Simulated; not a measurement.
Reaction (redistribution): `[SiH3]N[CH2][GeH3]` + `C[O][In]([NH2])[SH]` → `[NH2][In]([SH])[O][SiH3]` + `CN[CH2][GeH3]`

Gas-phase electronic energies from the program, PBE0-D4/def2-TZVP geometries. CCSD(T)/CBS is the MP2 limit (def2-TZVPP, def2-QZVPP) plus CCSD(T) − MP2 in def2-TZVPP, frozen cores. DFT in def2-TZVPP. Elements past krypton have def2 core potentials. For Ge, In outer-core shells are correlated without core-valence functions, which leaves a few kJ/mol of doubt a bond. Scalar relativity is left out up to krypton. Each species was taken in one conformer, which may not be the lowest.

(1) Is it downhill or uphill in electronic energy at CCSD(T)/CBS, and by how much? (Best estimate.)

(2) What do these levels give: r2SCAN-D4, PBE0-D4, PBE0, MP2/def2-TZVPP, MP2/def2-QZVPP, HF/CBS(def2)? (Best estimate.)

Largest T1 diagnostic among the species: 0.015.

Results:

(1) The calculation gave: Downhill: ΔE = -99.2 kJ/mol.

(2) The program gave: r2SCAN-D4 -93.7, PBE0-D4 -91.4, PBE0 -92.4, MP2/def2-TZVPP -102.2, MP2/def2-QZVPP -102.4, HF/CBS(def2) -107.7 kJ/mol.

From PBE to PBE0 (25 % exact exchange), in def2-TZVPP and without D4, ΔE moves by −7.0 kJ/mol. In def2-TZVPP, CCSD(T) changes the Hartree–Fock value by +7.8 kJ/mol (the triples alone add +1.5 kJ/mol) and MP2 changes it by +4.7 kJ/mol.

Wall-clock times of runs on species here (11 to 13 atoms): PBE0-D4/def2-TZVPP single point (4 runs), 4.1 to 15 s each on 2 to 4 threads; CCSD(T)/def2-TZVPP single point (4 runs), 9.6 s to 6.9 min each on 2 to 4 threads, plus one NVIDIA H100 GPU for one of the runs. The processor was Arm Neoverse V1 (where recorded). Some hosts and some GPUs were shared, so the times are rough. The program was a development build.
